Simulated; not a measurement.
U LXVII, 26 electrons, occupied as [Ar] 3d8.

Calculated with a radial shooting solver on a logarithmic mesh with Libxc functionals: scalar-relativistic Kohn-Sham, LDA (Slater exchange, VWN5 correlation), spin-polarised, spherical densities, finite nucleus; open shells are filled with parallel spins first (spin-orbit coupling, left out, can overturn this in heavy ions); Fermi nuclear charge, rms radius 5.8571 fm.

Energy parts (hartree):
part                       energy
total                 -23748.6061
kinetic                28498.7368
electron-nucleus      -55212.2309
Hartree                 3249.3602
exchange-correlation    -284.4722

Orbitals (lengths in bohr, moments of r in powers of bohr; <r^-3> diverges for s and p1/2):
orbital  occ.  eigenvalue (hartree)  <r^-3>
1s up       1             -4424.171       -
1s down     1             -4424.157       -
2s up       1             -959.7449       -
2s down     1             -959.3423       -
2p up       3             -826.1930   47820
2p down     3             -825.8417   47860
3s up       1             -352.7475       -
3s down     1             -352.2685       -
3p up       3             -314.9842   12500
3p down     3             -314.5202   12480
3d up       5             -284.7215    1409
3d down     3             -284.1556    1407

The highest occupied level is 3d down at -7732.3 eV. The density falls to 0.001 e/bohr^3 at r = 0.50 bohr. Summed over all electrons, <r^2> = 0.3874 bohr^2, which gives a Langevin (diamagnetic) susceptibility term of -0.307 x 10^-6 cm^3/mol.

The run behind this took 0.14 s on one thread (processor not recorded).
